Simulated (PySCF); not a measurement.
Start geometry of `[C]#C[SiH2]P[SiH3]` [radical] from GFN2-xTB (Å):
```
atom  x, y, z in Å
C1     2.3644    0.8198    1.6471
C2     1.8723    0.1778    0.7513
Si3    1.3538   -0.8536   -0.7031
P4    -0.8884   -1.0046   -0.6049
Si5   -1.6837    0.9557    0.1266
H6     1.6705   -0.2107   -1.9824
H7     1.8825   -2.2191   -0.6279
H8    -0.9689   -1.6684    0.6011
H9    -0.9654    1.4299    1.3065
H10   -1.5340    1.8713   -1.0029
H11   -3.0922    0.7071    0.4367
```

Question: What comes out of this run: PBE0-D3(BJ)/def2-SVP geometry optimisation, gas phase (PySCF)?

Answer: 
```
atom  x, y, z in Å
C1     2.3672    0.7237    1.7114
C2     1.9305    0.1076    0.7476
Si3    1.2328   -0.8120   -0.6829
P4    -0.9845   -1.1857   -0.5109
Si5   -1.6259    0.9071    0.0707
H6     1.4615   -0.0111   -1.9197
H7     1.9322   -2.1244   -0.7862
H8    -0.9268   -1.6987    0.8217
H9    -0.9101    1.4517    1.2614
H10   -1.3733    1.7825   -1.1128
H11   -3.0927    0.8645    0.3477
```

The energy falls by 0.202 eV over 9 energy and gradient evaluations, the largest force component goes from 0.0408 to 3.4e-04 Eh/bohr, and the atoms move by 0.179 Å rms after alignment. The bond that changes most is P4–H8 (ends: phosphorus bonded to 2 Si and H; hydrogen on phosphorus), which lengthens by 0.050 Å. Bonds longer at the end by more than 0.005 Å: 9 of 10; shorter: 1. Among the angles that change most is Si3–P4–Si5, from 108.0° to 98.3°. Among the dihedrals that turn most is H7–Si3–P4–H8, from 57° to 71°. Rotational constants go from 3173, 1631, 1158 to 3164, 1626, 1186 MHz. The orientation of the end geometry is arbitrary; only internal coordinates are fixed.

The run used 112 basis functions and 94 SCF cycles in all. Time: 67 s. Hardware: an x86-64 server with one thread, on a shared host.

PBE0-D3(BJ)/def2-SVP frequencies: not computed here. ⟨S²⟩ = 0.793 (exact for a doublet: 0.75).

One conformer stands for the species.
